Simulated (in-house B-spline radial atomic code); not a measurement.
Whole-atom quantities along the 97-electron series, configuration [Rn] 5f11. Breit and QED terms are first order and not part of the total energy; the density at the nucleus is averaged over the nuclear charge. Computed with a radial B-spline atomic code at the basis-set limit: Dirac-Hartree-Fock, average of the configuration, finite nuclei.

| ion | Z | E/Z² (Eh) | Σ<r²> (bohr²) | n(0)/Z³ (bohr⁻³) | Lamb diamagnetic shielding (ppm) | repulsion over attraction | Breit energy (eV) | self-energy (eV) | vacuum polarisation (eV) | Dirac less non-relativistic energy (Eh) |
| --- | --- | --- | --- | --- | --- | --- | --- | --- | --- | --- |
| Es2+ | 99 | -3.4642 | 52.822 | 9.9442 | 16010.6 | 0.13396 | 1303.72 | 1278.74 | -338.79 | -3407.82 |
| Fm3+ | 100 | -3.4862 | 47.831 | 10.457 | 16318.5 | 0.13283 | 1353.68 | 1339.44 | -360.97 | -3581.16 |
| Md4+ | 101 | ? | ? | ? | ? | ? | ? | ? | ? | ? |
| No5+ | 102 | -3.5309 | 40.628 | 11.661 | 16952.3 | 0.13041 | 1458.64 | 1469.63 | -410.32 | -3952.38 |
| Lr6+ | 103 | -3.5535 | 37.843 | 12.263 | 17278.1 | 0.12915 | 1513.66 | 1539.46 | -437.33 | -4150.23 |
| Rf7+ | 104 | -3.5763 | 35.421 | 12.97 | 17611.5 | 0.12785 | 1570.55 | 1612.84 | -466.52 | -4357.56 |
| Db8+ | 105 | ? | ? | ? | ? | ? | ? | ? | ? | ? |
| Sg9+ | 106 | ? | ? | ? | ? | ? | ? | ? | ? | ? |
| Bh10+ | 107 | -3.646 | 29.676 | 15.408 | 18658.4 | 0.12381 | 1752.83 | 1857.14 | -567.26 | -5037.9 |
| Hs11+ | 108 | -3.6698 | 28.129 | 16.372 | 19025 | 0.12241 | 1817.76 | 1946.59 | -606.01 | -5285.95 |
| Mt12+ | 109 | -3.6937 | 26.72 | 17.262 | 19399 | 0.12101 | 1884.73 | 2040.07 | -646.8 | -5544.04 |
| Ds13+ | 110 | -3.7179 | 25.431 | 18.262 | 19783.5 | 0.11959 | 1954.04 | 2140.14 | -690.83 | -5814.32 |

Task: Fill in the row of Md4+.

Result: E/Z² (Eh): -3.5085; Σ<r²> (bohr²): 43.894; n(0)/Z³ (bohr⁻³): 11.039; Lamb diamagnetic shielding (ppm): 16632.4; repulsion over attraction: 0.13164; Breit energy (eV): 1405.31; self-energy (eV): 1403.01; vacuum polarisation (eV): -384.82; Dirac less non-relativistic energy (Eh): -3762.64.

Task: Fill in the row of Db8+.

Result: E/Z² (Eh): -3.5993; Σ<r²> (bohr²): 33.287; n(0)/Z³ (bohr⁻³): 13.727; Lamb diamagnetic shielding (ppm): 17952.4; repulsion over attraction: 0.12653; Breit energy (eV): 1629.32; self-energy (eV): 1690.03; vacuum polarisation (eV): -497.79; Dirac less non-relativistic energy (Eh): -4574.32.

Task: Fill in the row of Sg9+.

Result: E/Z² (Eh): -3.6225; Σ<r²> (bohr²): 31.385; n(0)/Z³ (bohr⁻³): 14.539; Lamb diamagnetic shielding (ppm): 18301.2; repulsion over attraction: 0.12518; Breit energy (eV): 1690.06; self-energy (eV): 1771.36; vacuum polarisation (eV): -531.31; Dirac less non-relativistic energy (Eh): -4800.94.

Task: With what power of Z does the column «vacuum polarisation (eV)» change over this range?

Result: A fit of the logarithm of its size against log Z from Z = 99 to 110 has slope 6.77.

Timing: 24 timed runs behind this took 0.1 to 2.2 s of wall time each (median 0.89 s), on one thread (processor not recorded).
